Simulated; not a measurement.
`[F][Zn][CH2][SeH]` + `CSC(C)S` → `C[CH](S)[Zn][F]` + `CSC[SeH]`  (formal exchange of groups at a Zn–C bond)

Isolated molecules relaxed with PBE0-D4/def2-TZVP; ΔE leaves out vibrations. CCSD(T)/CBS is the MP2 limit (def2-TZVPP, def2-QZVPP) plus CCSD(T) − MP2 in def2-TZVPP, frozen cores. DFT in def2-TZVPP. B3LYP here is the variant with VWN-RPA as its local correlation; programs differ in this. For Se outer-core shells are correlated without core-valence functions, which leaves a few kJ/mol of doubt a bond. Scalar relativity is left out up to krypton. Each species was taken in one conformer, which may not be the lowest.

`[F][Zn][CH2][SeH]`:

Cartesian coordinates in Å:
```
F 3.038 -0.961 1.143
Zn 1.470 -0.357 0.659
C -0.250 0.333 0.154
Se -0.960 -0.697 -1.343
H -0.929 0.258 1.003
H -0.146 1.378 -0.138
H -2.223 0.046 -1.478
```

`CSC(C)S`:

Cartesian coordinates in Å:
```
C 1.833 -0.525 -0.715
S 1.246 0.573 0.584
C -0.452 -0.016 0.813
C -1.303 0.040 -0.437
S -1.161 0.926 2.186
H 2.900 -0.326 -0.823
H 1.347 -0.335 -1.672
H 1.707 -1.572 -0.433
H -0.409 -1.040 1.199
H -2.317 -0.301 -0.217
H -1.353 1.062 -0.819
H -0.890 -0.599 -1.222
H -1.150 2.113 1.556
```

`C[CH](S)[Zn][F]`:

Cartesian coordinates in Å:
```
C 1.198 -0.560 -0.268
C 0.061 0.401 0.053
S -0.223 0.310 1.860
Zn -1.610 -0.027 -0.822
F -3.158 -0.419 -1.544
H 0.944 -1.594 -0.025
H 1.451 -0.519 -1.330
H 2.098 -0.300 0.301
H 0.375 1.418 -0.185
H -1.136 1.290 1.961
```

`CSC[SeH]`:

Cartesian coordinates in Å:
```
C 0.385 1.364 -0.731
S -1.008 0.754 0.220
C -0.697 -1.004 0.152
Se 0.933 -1.656 1.031
H 0.325 1.043 -1.773
H 0.344 2.452 -0.691
H 1.322 1.022 -0.287
H -1.558 -1.492 0.606
H -0.611 -1.350 -0.879
H 0.565 -1.131 2.352
```

| level | ΔE (kcal/mol) | difference from CCSD(T)/CBS |
| --- | --- | --- |
| PBE-D4 | 1.7 | -2.1 |
| r2SCAN-D4 | 2.3 | -1.5 |
| ωB97X-V | 3.7 | -0.1 |
| B2PLYP | 3.0 | -0.8 |
| PBE | 1.6 | -2.2 |
| PBE0 | 2.7 | -1.1 |
| B3LYP | 2.2 | -1.6 |
| HF/def2-TZVPP | 4.4 | 0.6 |
| MP2/def2-TZVPP | 4.1 | 0.3 |
| SCS-MP2/def2-TZVPP | 4.0 | 0.2 |
| CCSD(T)/def2-TZVPP | 3.9 | 0.1 |
| HF/def2-QZVPP | 4.5 | 0.7 |
| MP2/def2-QZVPP | 4.1 | 0.3 |
| SCS-MP2/def2-QZVPP | 4.0 | 0.2 |
| HF/CBS(def2) | 4.5 | 0.7 |
| MP2/CBS(def2) | 4.0 | 0.2 |
| CCSD(T)/CBS | 3.8 | 0 |

Largest T1 diagnostic among the species: 0.015.

From PBE to PBE0 (25 % exact exchange), in def2-TZVPP and without D4, ΔE moves by +1.1 kcal/mol.

CCSD(T)/CBS has its own doubt, a few kJ/mol and more with outer-core shells, so smaller differences from it don't rank the levels.

Wall-clock times of runs on species here (7 to 13 atoms): PBE-D4/def2-TZVPP single point (4 runs), 2.5 to 6.5 s each on 2 to 4 threads; PBE0-D4/def2-TZVPP single point (4 runs), 3.1 to 12 s each on 2 to 4 threads; wB97X-V/def2-TZVPP single point (4 runs), 7 to 18 s each on 2 to 4 threads; PBE0-D4/def2-TZVP relaxation (4 runs), 24 to 41 s each on 2 to 4 threads, plus one NVIDIA H100 GPU for one of the runs; PBE0-D4/def2-TZVP vibrational analysis, 2.5 min on 4 threads; CCSD(T)/def2-TZVPP single point (2 runs), 2.6 to 7.5 min each on 4 threads. They ran on various AMD EPYC and Arm Neoverse processors (where recorded). Some hosts and some GPUs were shared, and the program was a development build.
